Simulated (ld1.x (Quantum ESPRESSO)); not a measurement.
**Configuration tests for He (Z = 2) (RRKJ)**

```json
{"Element": "He (Z = 2)", "Generator": "ld1.x (Quantum ESPRESSO) 7.5", "Type": "norm-conserving RRKJ (Kleinman–Bylander form)", "Functional": "BLYP", "Relativity": "scalar-relativistic", "Frozen core": "none", "Valence charge": "2", "Reference configuration": "1s1.75 (charge +0.25)", "Partial waves": "1s (bound): rc 0.70 bohr; 2p channel at 0.1 Ry: rc 0.55 bohr", "Local potential": "all-electron potential smoothed inside 0.40 bohr (lloc = -2)", "Core correction": "none", "rho0": "0.02"}
```

Energies are relative to the spin-unpolarised reference configuration 1s1.75; without spin polarisation the order of configurations can differ from experiment.

| valence configuration | charge | ΔE all-electron (eV) | error AE − PS (meV) |
| --- | --- | --- | --- |
| 1s2 | 0 | -4.632 | +2.4 |
| 1s1 | +1 | 22.526 | +57 |
| 1s1.5 | +0.5 | 6.008 | +3.9 |

Levels in the configuration 1s2:

| level | all-electron (eV) | pseudo (eV) |
| --- | --- | --- |
| 1s | -15.916 | -15.932 |

ld1.x printed “convergence not achieved” for 3 of the counted tests; their residual had stalled under 1e-8, short of the target of 1e-14.

Time and hardware: the calculation behind this needed 1.7 s of wall time on one thread (processor not recorded).
